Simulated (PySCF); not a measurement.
# Hs⁷⁹⁺: ionisation energy

Hs⁷⁹⁺ [Ar] 3d10 4s1 (2S) → Hs⁸⁰⁺ [Ar] 3d10 (1S), as a difference of total energies. Calculation: PySCF 2.14, in an even-tempered Gaussian basis (17 s from 16 bohr⁻², ratio 2.5; 14 p from 21 bohr⁻², ratio 2.5; 7 d from 37 bohr⁻², ratio 2.5; 4 f from 89 bohr⁻², ratio 2.7; 4 g from 130 bohr⁻², ratio 2.7); the spin-free X2C one-electron Hamiltonian (Gaussian nucleus). Correlated levels: outer shells: [Ne] frozen; virtual orbitals above 40 to 60 times the deepest correlated orbital energy dropped. The calculations carry no spin-orbit coupling.

```json
{"method": "UHF", "ionisation energy (eV)": "7335.8"}
{"method": "LDA", "ionisation energy (eV)": "7348.3"}
{"method": "PBE", "ionisation energy (eV)": "7351.8"}
{"method": "PBE0", "ionisation energy (eV)": "7348.0"}
{"method": "r2SCAN", "ionisation energy (eV)": "7341.1"}
{"method": "BP86", "ionisation energy (eV)": "7350.3"}
{"method": "BLYP", "ionisation energy (eV)": "7351.7"}
{"method": "MP2 (outer shells)", "ionisation energy (eV)": "7337.6"}
{"method": "SCS-MP2 (outer shells)", "ionisation energy (eV)": "7337.2"}
```

Breit and QED terms and the two-electron picture change are absent.

For comparison: 7340 ± 140 eV (theoretical estimate listed by NIST; NIST Atomic Spectra Database, ionization energies).
